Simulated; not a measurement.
All-electron atom: neutral meitnerium in [Rn] 5f14 6d7 7s2 (a chosen configuration; the ground configuration is not known).

All-electron calculation, Dirac Kohn-Sham, PBE, spin-unpolarised, spherical densities, finite nucleus; open shells fill j = l - 1/2 first; Fermi nuclear charge, rms radius 6.02 fm (estimated from 0.836 A^(1/3) + 0.57 fm). Program: a radial shooting solver on a logarithmic mesh with Libxc functionals.

Energy parts (hartree):
part                        energy
total                  -43950.3703
kinetic                 60893.6124
electron-nucleus      -120013.4015
Hartree                 15834.4693
exchange-correlation     -665.0505

Orbitals (lengths in bohr, moments of r in powers of bohr):
\begin{tabular}{lrrrr}
orbital & occ. & eigenvalue (hartree) & <r^4> & small-component weight \\ \hline
1s1/2 & 2 & -6533.338 & 7.436e-08 & 1.92e-01 \\
2s1/2 & 2 & -1309.595 & 9.092e-06 & 4.71e-02 \\
2p1/2 & 2 & -1274.546 & 4.808e-06 & 4.76e-02 \\
2p3/2 & 4 & -932.9266 & 0.00001328 & 3.67e-02 \\
3s1/2 & 2 & -347.8848 & 0.0003261 & 1.65e-02 \\
3p1/2 & 2 & -330.8138 & 0.0002646 & 1.66e-02 \\
3p3/2 & 4 & -248.7536 & 0.0005503 & 1.33e-02 \\
3d3/2 & 4 & -221.8988 & 0.0003331 & 1.32e-02 \\
3d5/2 & 6 & -207.3906 & 0.0004025 & 1.25e-02 \\
4s1/2 & 2 & -97.55036 & 0.006167 & 6.37e-03 \\
4p1/2 & 2 & -89.26675 & 0.005975 & 6.29e-03 \\
4p3/2 & 4 & -66.15584 & 0.01125 & 5.04e-03 \\
4d3/2 & 4 & -53.20909 & 0.01078 & 4.81e-03 \\
4d5/2 & 6 & -49.36735 & 0.01260 & 4.55e-03 \\
4f5/2 & 6 & -32.34629 & 0.01059 & 4.20e-03 \\
4f7/2 & 8 & -31.22952 & 0.01139 & 4.09e-03 \\
5s1/2 & 2 & -24.37937 & 0.09201 & 2.36e-03 \\
5p1/2 & 2 & -20.74089 & 0.1016 & 2.26e-03 \\
5p3/2 & 4 & -14.28818 & 0.1919 & 1.75e-03 \\
5d3/2 & 4 & -8.97684 & 0.2638 & 1.51e-03 \\
5d5/2 & 6 & -8.04918 & 0.3125 & 1.41e-03 \\
5f5/2 & 6 & -1.89196 & 0.8346 & 9.68e-04 \\
5f7/2 & 8 & -1.71150 & 0.9332 & 9.26e-04 \\
6s1/2 & 2 & -4.06201 & 1.780 & 6.59e-04 \\
6p1/2 & 2 & -2.81824 & 2.500 & 5.65e-04 \\
6p3/2 & 4 & -1.59244 & 5.888 & 3.75e-04 \\
6d3/2 & 4 & -0.25894 & 34.33 & 1.84e-04 \\
6d5/2 & 3 & -0.17908 & 54.62 & 1.52e-04 \\
7s1/2 & 2 & -0.29367 & 111.5 & 8.51e-05 \\
\end{tabular}

The highest occupied level is 6d5/2 at -4.873 eV. Summed over all electrons, <r^2> = 82.10 bohr^2, which gives a Langevin (diamagnetic) susceptibility term of -65 x 10^-6 cm^3/mol. The density falls to 0.001 e/bohr^3 at r = 4.55 bohr.

Cost: the run behind this took 0.27 s of wall time on one thread (processor not recorded).
